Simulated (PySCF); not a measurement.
The aim was a calculation of propane (C3H8), singlet, geometry from GFN2-xTB with CASSCF(8,9)/6-31G* (PySCF).

Input for PySCF:
```python
from pyscf import gto, scf, mcscf
import numpy

mol = gto.Mole()
mol.atom = '''
    C     0.000198   -0.009595    0.592623
    C     0.002038    1.264737   -0.242641
    C    -0.002214   -1.256219   -0.283457
    H    -0.881253   -0.018555    1.237812
    H     0.882081   -0.021519    1.237175
    H     0.003748    2.144356    0.397126
    H    -0.003506   -2.156089    0.327498
    H     0.883679    1.301209   -0.879153
    H    -0.879935    1.304174   -0.878516
    H    -0.884281   -1.272075   -0.920227
    H     0.879333   -1.275039   -0.920865
'''
mol.basis = '6-31g*'
mol.charge = 0
mol.spin = 0
mol.verbose = 4
mol.build()

mf = scf.RHF(mol)
mf.kernel()
mc = mcscf.CASSCF(mf, 9, 8)
mc.fix_spin_(ss=0.0)
mc.max_cycle_macro = 1
mc.kernel()
occ = numpy.linalg.eigvalsh(mc.fcisolver.make_rdm1(mc.ci, mc.ncas, mc.nelecas))[::-1]
ss = mc.fcisolver.spin_square(mc.ci, mc.ncas, mc.nelecas)[0]
print('natural occupations', occ.round(4), ' <S^2>', round(ss, 4))
```

The log (banner, timings and long lists left out):

```
max_cycle_micro = 4
conv_tol = 1e-07
conv_tol_grad = None
orbital rotation max_stepsize = 0.02
orbital rotation threshold for CI restart = 0.01
augmented hessian ah_max_cycle = 30
augmented hessian ah_conv_tol = 1e-12
augmented hessian ah_linear dependence = 1e-14
augmented hessian ah_level shift = 1e-08
augmented hessian ah_start_tol = 2.5
augmented hessian ah_start_cycle = 3
augmented hessian ah_grad_trust_region = 3
kf_trust_region = 3
kf_interval = 4
ci_response_space = 4
ci_grad_trust_region = 3
with_dep4 0
natorb = False
canonicalization = True
sorting_mo_energy = False
ao2mo_level = 2
internal_rotation = False
******** <class 'pyscf.fci.addons.SpinPenaltyFCISolver'> ********
max. cycles = 50
conv_tol = 1e-08
davidson only = True
linear dependence = 1e-12
level shift = 0.001
max iter space = 12
nroots = 1
pspace_size = 400
spin = None
CASCI E = -118.265644519647  S^2 = 0.0000000
Set conv_tol_grad to 0.000316228
macro iter   1 ( 12 JK    3 micro), CASSCF E = -118.268047898743  dE = -2.40337910e-03  S^2 = 0.0000000
               |grad[o]|=0.00445  |grad[c]|=0.00408  |ddm|=0.0238  |maxRot[o]|=0.111
1-step CASSCF not converged,   1 macro ( 12 JK   3 micro) steps
CASSCF canonicalization
Density matrix diagonal elements [1.99899470e+00 1.99645872e+00 1.99905637e+00 1.99609145e+00
 1.13306432e-03 3.49763438e-03 8.51692460e-04 1.98293424e-03
 1.93343936e-03]
CASSCF energy = -118.268047898743
CASCI E = -118.268047898743  E(CI) = -12.5260987757067  S^2 = 0.0000000
natural occupations [1.9991e+00 1.9990e+00 1.9965e+00 1.9961e+00 3.5000e-03 3.5000e-03
 9.0000e-04 9.0000e-04 6.0000e-04]  <S^2> 0.0
```

Problem. Find the mistake and give the fix.

Solution. max_cycle_macro is too small. The run doesn't converge: `1-step CASSCF not converged,   1 macro ( 12 JK   3 micro) steps`. Mend: leave the default.
```diff
 mc.fix_spin_(ss=0.0)
-mc.max_cycle_macro = 1
 mc.kernel()
```
The mended run converges to -118.35190 Eh.
